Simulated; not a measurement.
Question: Calculated with a radial shooting solver on a logarithmic mesh with Libxc functionals: scalar-relativistic Kohn-Sham, PBE, spin-polarised, spherical densities, finite nucleus; open shells are filled with parallel spins first (spin-orbit coupling, left out, can overturn this in heavy ions); Fermi nuclear charge, rms radius of each element as measured or else 0.836 A^(1/3) + 0.57 fm. Response by self-consistent Sternheimer equations with the Hartree and adiabatic LDA kernel, the relativistic mass of each level held fixed and spin-orbit coupling left out. For heavy and open-shell atoms this level of theory can miss by tens of per cent. Estimate the static dipole polarisabilities of Th+ ([Rn] 6d1 7s2) and Rh3+ ([Kr] 4d6) and the C6 coefficients of the three pairs.

Answer: alpha = 83.97 and 4.830 bohr^3; C6 = 1194 (Th+-Th+), 127.6 (Th+-Rh3+), 22.17 (Rh3+-Rh3+) hartree bohr^6.

Of two timed runs behind this, the shorter needed 2 s of wall time and the longer 4 s, on one thread (processor not recorded).
